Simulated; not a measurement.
Program: an electronic-structure code. Geometries: PBE0-D4/def2-TZVP. ΔE: electronic, gas phase. CBS: MP2 limit from def2 TZ/QZ plus the TZ coupled-cluster correction, frozen cores. DFT in def2-TZVPP. For Ge outer-core shells are correlated without core-valence functions, which leaves a few kJ/mol of doubt a bond. Scalar relativity is left out up to krypton.

Consider the isomerisation: `[CH3][GeH2][C]#CF` → `FC1=[CH][GeH2][CH2]1`.

```tsv
level	ΔE (kJ/mol)
CAM-B3LYP-D4	-97.6
r2SCAN	-109.3
```

Q: What does CCSD(T)/CBS give? (An estimate is asked.)

A: the program gave: -101.1 kJ/mol. The listed levels differ from it by 3.5, -8.2 kJ/mol.

Q: What do rigid-rotor, harmonic-oscillator terms from PBE0-D4/def2-TZVP frequencies (298.15 K, 1 bar) make of the CCSD(T)/CBS value? (Best estimate.)

A: Computed: ΔZPE = +6.2 kJ/mol, ΔH = -99.3 kJ/mol, ΔS = -37 J/(mol·K), ΔG = -88.2 kJ/mol.

Largest T1 diagnostic among the species: 0.012.

From PBE to PBE0 (25 % exact exchange), in def2-TZVPP and without D4, ΔE moves by −4.5 kJ/mol. In def2-TZVPP, CCSD(T) changes the Hartree–Fock value by −18.3 kJ/mol (the triples alone add −2.8 kJ/mol) and MP2 changes it by −16.2 kJ/mol.

CCSD(T)/CBS has its own doubt, a few kJ/mol and more with outer-core shells, so smaller differences from it don't rank the levels.

Wall-clock times of runs on species here (10 atoms): PBE0-D4/def2-TZVPP single point (2 runs), 1.6 to 3.2 s each; PBE0-D4/def2-TZVP vibrational analysis (2 runs), 80 s to 2.6 min each. They ran on 4 threads of Arm Neoverse V1 or Intel Xeon 6975P-C. The hosts were shared, so the times are rough. The program was a development build.
